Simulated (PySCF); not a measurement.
Level of theory: PBE-D3(BJ)/def2-TZVP // r2SCAN-D4/def2-SVP in PySCF. All species are isolated molecules in the gas phase. One relaxed conformer stands for a flexible species; it need not be the lowest. 

Reference species: [Cd(Cl)(OCH3)] (neutral, multiplicity 1).

```json
{
  "mean_distance_from_the_central_atom_to_its_bonded_neighbours": "2.123 Å",
  "charge on the central atom (Mulliken)": "0.74 e",
  "coordination_number": "2"
}
```

Changed species: [Cd(Cl)(CH3)] (Y = CH3; the reference has Y = OCH3).

Problem. Predict the effect on the mean distance from the central atom to its bonded neighbours, charge on the central atom (Mulliken) and coordination number.

Solution. the mean distance from the central atom to its bonded neighbours goes up by 0.074 Å, to 2.197 Å; the charge on the central atom (Mulliken) drops by 0.12 e, to 0.62 e; the coordination number stays essentially unchanged.
